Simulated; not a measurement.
Species: Cl III. Configuration: [Ne] 3s2 3p3.

All-electron calculation, scalar-relativistic Kohn-Sham, PBE, spin-polarised, spherical densities, point nucleus; open shells are filled with parallel spins first. Program: a radial shooting solver on a logarithmic mesh with Libxc functionals.

Energy parts (Ry):
| part | energy |
|---|---|
| total | -920.18720 |
| kinetic | 924.47836 |
| electron-nucleus | -2165.82511 |
| Hartree | 375.96817 |
| exchange-correlation | -54.80862 |

Orbitals (lengths in bohr, moments of r in powers of bohr; <r^-3> diverges for s and p1/2; r(max) is where P^2 peaks):
| orbital | occ. | eigenvalue (Ry) | <r^2> | <r^-3> | <r> | r(max) |
|---|---|---|---|---|---|---|
| 1s up | 1 | -204.3143 | 0.01114 | - | 0.09097 | 0.05947 |
| 1s down | 1 | -204.2706 | 0.01113 | - | 0.09096 | 0.05946 |
| 2s up | 1 | -20.61412 | 0.2342 | - | 0.4439 | 0.3615 |
| 2s down | 1 | -20.57256 | 0.2338 | - | 0.4437 | 0.3617 |
| 2p up | 3 | -16.14018 | 0.2058 | 102.7 | 0.4064 | 0.3013 |
| 2p down | 3 | -16.08189 | 0.2054 | 102.6 | 0.4062 | 0.3017 |
| 3s up | 1 | -3.41068 | 2.367 | - | 1.437 | 1.249 |
| 3s down | 1 | -3.10918 | 2.416 | - | 1.448 | 1.244 |
| 3p up | 3 | -2.43202 | 2.935 | 9.987 | 1.588 | 1.347 |
| 3p down | 0 | -2.14406 | 3.092 | 9.796 | 1.623 | 1.348 |

The highest occupied level is 3p up at -33.089 eV. The density falls to 0.001 e/bohr^3 at r = 3.27 bohr.

Time and hardware: the calculation behind this took 0.11 s (wall time) on one thread (processor not recorded).
